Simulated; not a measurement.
The radium ion Ra+, configuration [Rn] 7s1.

Calculated with a radial shooting solver on a logarithmic mesh with Libxc functionals: Dirac Kohn-Sham, BLYP, spin-unpolarised, spherical densities, finite nucleus; Fermi nuclear charge, rms radius 5.7211 fm.

Energy parts (hartree):
part                       energy
total                 -25039.7345
kinetic                29962.2528
electron-nucleus      -63991.3158
Hartree                 9431.9303
exchange-correlation    -442.6018

Orbitals (lengths in bohr, moments of r in powers of bohr; <r^-3> diverges for s and p1/2):
orbital  occ.  eigenvalue (hartree)      <r^2>  <r^-3>       <r^4>   <1/r>
1s1/2       2             -3818.784  0.0002965       -   2.477e-07   113.4
2s1/2       2             -701.3165   0.004399       -  0.00003436   28.42
2p1/2       2             -675.8125   0.003055       -  0.00001987   28.39
2p3/2       4             -562.7809   0.004226   30090  0.00003508   21.65
3s1/2       2             -174.0731    0.02844       -    0.001227   10.38
3p1/2       2             -162.3754    0.02565       -    0.001048   10.30
3p3/2       4             -136.6481    0.03185    7320    0.001588   8.523
3d3/2       4             -117.6169    0.02404    1296    0.001019   8.426
3d5/2       6             -112.2806    0.02570    1022    0.001150   8.052
4s1/2       2             -42.83227     0.1336       -     0.02564   4.439
4p1/2       2             -37.61522     0.1340       -     0.02642   4.331
4p3/2       4             -31.06484     0.1629    1879     0.03884   3.719
4d3/2       4             -22.61410     0.1647   308.3     0.04219   3.533
4d5/2       6             -21.39726     0.1742   237.0     0.04708   3.402
4f5/2       6             -10.33432     0.1749   56.30     0.05620   3.112
4f7/2       8             -10.03180     0.1799   52.97     0.05939   3.062
5s1/2       2              -9.05839     0.6001       -      0.5086   1.927
5p1/2       2              -7.11440     0.6628       -      0.6332   1.814
5p3/2       4              -5.67555     0.8107   410.0      0.9494   1.590
5d3/2       4              -2.84842      1.093   52.70       1.849   1.352
5d5/2       6              -2.64435      1.164   39.88       2.102   1.303
6s1/2       2              -1.47567      3.144       -       14.36  0.7855
6p1/2       2              -0.96054      4.115       -       25.56  0.6818
6p3/2       4              -0.75168      5.290   57.27       42.59  0.5920
7s1/2       1              -0.28251      20.69       -       626.2  0.2917

The highest occupied level is 7s1/2 at -7.688 eV. The electron density at the nucleus is 4.436e+06 e/bohr^3. Summed over all electrons, <r^2> = 79.39 bohr^2, which gives a Langevin (diamagnetic) susceptibility term of -62.9 x 10^-6 cm^3/mol. The density falls to 0.001 e/bohr^3 at r = 4.79 bohr. For comparison, the ionisation energy in NIST's Atomic Spectra Database is 10.147 eV (measured). In exact Kohn-Sham theory the highest level is minus the ionisation energy, but local and semilocal functionals leave it too shallow, through self-interaction and a potential that decays too fast; potentials with the right tail come closer.

Beside tabulated values, note that spin-unpolarised runs miss the spin-polarisation part of the exchange energy of open shells.

Run time: the run behind this needed 0.15 s on one thread (processor not recorded).
